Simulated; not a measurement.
Consider the redistribution: `O[Si](O)(F)O[SiH3]` + `O[SiH](O)C[SiH](Cl)Cl` → `O[Si](F)(Cl)O[SiH3]` + `O[SiH](O)C[SiH](O)Cl`.

Isolated molecules relaxed with PBE0-D4/def2-TZVP; ΔE leaves out vibrations. CCSD(T)/CBS is the MP2 limit (def2-TZVPP, def2-QZVPP) plus CCSD(T) − MP2 in def2-TZVPP, frozen cores. Each species was taken in one conformer, which may not be the lowest.

`O[Si](O)(F)O[SiH3]`:

Cartesian coordinates in Å:
```
O -0.005 2.282 0.190
Si -0.409 0.877 -0.516
O 0.662 0.553 -1.685
F -1.878 1.027 -1.100
O -0.437 -0.368 0.497
Si 0.288 -1.776 0.928
H -0.659 2.726 0.731
H 0.951 1.270 -2.249
H -0.366 -2.250 2.172
H 1.734 -1.553 1.177
H 0.118 -2.787 -0.145
```

`O[SiH](O)C[SiH](Cl)Cl`:

```xyz
13

O     0.918   -1.380    1.130
Si    1.340   -0.294   -0.031
O     1.864    1.133    0.574
C    -0.223   -0.103   -1.031
Si   -1.749    0.190   -0.036
Cl   -1.435    1.770    1.256
Cl   -3.318    0.698   -1.254
H     1.580   -1.638    1.773
H     2.476   -0.787   -0.842
H     1.213    1.668    1.036
H    -0.099    0.722   -1.740
H    -0.391   -1.016   -1.614
H    -2.176   -0.962    0.777
```

`O[Si](F)(Cl)O[SiH3]`:

Cartesian coordinates in Å:
```
O 2.094 0.856 -1.125
Si 1.286 0.169 0.092
F 1.633 0.884 1.461
Cl 1.910 -1.749 0.227
O -0.302 0.258 -0.120
Si -1.784 -0.398 0.165
H 1.821 1.724 -1.426
H -2.749 0.288 -0.725
H -1.752 -1.850 -0.134
H -2.159 -0.183 1.584
```

`O[SiH](O)C[SiH](O)Cl`:

Cartesian coordinates in Å:
```
O 1.380 -1.198 1.415
Si 0.100 -1.333 0.408
O -1.304 -0.762 1.089
C 0.285 -0.292 -1.122
Si 0.042 1.520 -0.799
O -1.429 1.808 -0.165
Cl 1.543 2.087 0.532
H 1.724 -0.309 1.548
H -0.028 -2.784 0.149
H -1.598 -1.172 1.904
H 1.272 -0.469 -1.559
H -0.468 -0.599 -1.858
H 0.204 2.396 -1.975
H -1.725 1.109 0.436
```

```
         level  ΔE (eV)
MP2/def2-TZVPP     0.00
MP2/def2-QZVPP     0.00
```

(1) What does CCSD(T)/CBS give? (An estimate is asked.)

Largest T1 diagnostic among the species: 0.011.

Answers

(1) The calculation gave: 0.00 eV. The listed levels differ from it by 0.00, 0.00 eV.

The D4 term adds −0.03 eV with B3LYP and −0.02 eV with PBE0; it sums over pairs of atoms, weighted by their polarisabilities, and B3LYP, whose exchange is more repulsive, gets the larger term. In def2-TZVPP, CCSD(T) changes the Hartree–Fock value by −0.10 eV (the triples alone add −0.02 eV) and MP2 changes it by −0.10 eV.

B3LYP here is the variant with VWN-RPA as its local correlation; programs differ in this.

CCSD(T)/CBS has its own doubt, a few kJ/mol and more with outer-core shells, so smaller differences from it don't rank the levels.

Wall-clock times of runs on species here (10 to 14 atoms): PBE0-D4/def2-TZVPP single point (4 runs), 1.7 to 13 s each on 2 to 4 threads, plus one NVIDIA H100 GPU for 3 of the runs; MP2/def2-QZVPP single point (4 runs), 2.7 to 43 s each on 2 to 4 threads, plus one NVIDIA H100 GPU for 3 of the runs; CCSD(T)/def2-TZVPP single point (4 runs), 3.1 s to 6.6 min each on 2 to 4 threads, plus one NVIDIA H100 GPU for 3 of the runs; PBE0-D4/def2-TZVP relaxation (4 runs), 78 s to 3.8 min each on 2 to 4 threads, plus one NVIDIA H100 GPU for 3 of the runs; PBE0-D4/def2-TZVP vibrational analysis, 3.5 min on 4 threads. They ran on AMD EPYC 7R13 or Arm Neoverse V1. The hosts and some GPUs were shared, so the times are rough. The program was a development build.
